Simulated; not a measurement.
**Match the barriers**

Saddle point of C$_{2}$H$_{7}$BO, singlet (C₂H₇BO ([CH3][BH][O][CH3]) → CH₃BO ([BH]1[CH2][O]1) + CH₄; bonds formed: B1–C4, C2–H5; bonds broken: B1–C2, C4–H5), PBE0-D4/def2-TZVP structure:

B1  (-0.493, 0.042, 0.518)
C2  (1.250, -0.252, 0.490)
O3  (-1.230, -0.953, -0.177)
C4  (-1.156, 0.233, -0.928)
H5  (0.391, 0.497, -0.287)
H6  (-0.803, 0.639, 1.500)
H7  (1.870, 0.553, 0.884)
H8  (1.704, -0.694, -0.399)
H9  (1.182, -1.039, 1.243)
H10  (-0.663, 0.126, -1.896)
H11  (-2.053, 0.849, -0.948)
(Å)

Computed with an electronic-structure code (basis: def2-TZVPP, with def2-QZVPP for the basis limit); correlated methods freeze the cores. Extrapolation: Hartree–Fock as exp(−7.88 √X), correlation as X^−2.97. Four methods, as single points on the PBE0-D4 structures, gave these electronic barriers from the start structure: 59.84, 64.43, 68.02, 92.63 kcal/mol.

(1) The methods were, in alphabetical order, HF, MP2, PBE-D4, r2SCAN-D4. Which gave which? (Judge from chemistry; the calculation decides.)

The T1 diagnostic stays at or below 0.015.

Answers

(1) The calculation gives: PBE-D4 59.84; r2SCAN-D4 64.43; MP2 68.02; HF 92.63 kcal/mol. For comparison, CCSD(T) at an estimated basis limit (MP2 extrapolated from triple and quadruple zeta, plus CCSD(T) − MP2 in triple zeta) gives 71.39 kcal/mol.

Labels in which every atom is bracketed show which atoms are joined, not bond orders.

For scale, one of the runs: CCSD(T)/def2-TZVPP, 222 basis functions, launched by `dft run in.yaml --threads 4 --pin off --events-out ev --progress --plain --max-ram 9574MiB`. The run took 65 s on 4 CPU threads of an Arm Neoverse V1 (shared host), with 3.7 GiB of host memory at its peak.
